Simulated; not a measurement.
Q: Coulomb parameter of the 5f shell of the protactinium ion Pa3+ in the model configuration [Rn] 5f1 6d1, as a second difference U = [E(n + 1) + E(n - 1) - 2 E(n)] / (1)^2 with all orbitals relaxed. "Bare": the charge of the atom changes with n. "Screened": the 6d shell takes up the change at fixed total charge, which measures U(5f,5f) + U(6d,6d) - 2 U(5f,6d). Method: Dirac Kohn-Sham, PBE, spin-unpolarised, spherical densities, finite nucleus; open shells are shared between the two j in proportion to 2j + 1; Fermi nuclear charge, rms radius 5.6995 fm; computed with a radial shooting solver on a logarithmic mesh with Libxc functionals. Estimate both.

A: U(bare) = 13.321 eV, U(screened by 6d) = 2.064 eV.

Timing: 5 timed runs behind this needed 0.21 to 0.24 s of wall time each (median 0.21 s), on one thread (processor not recorded).
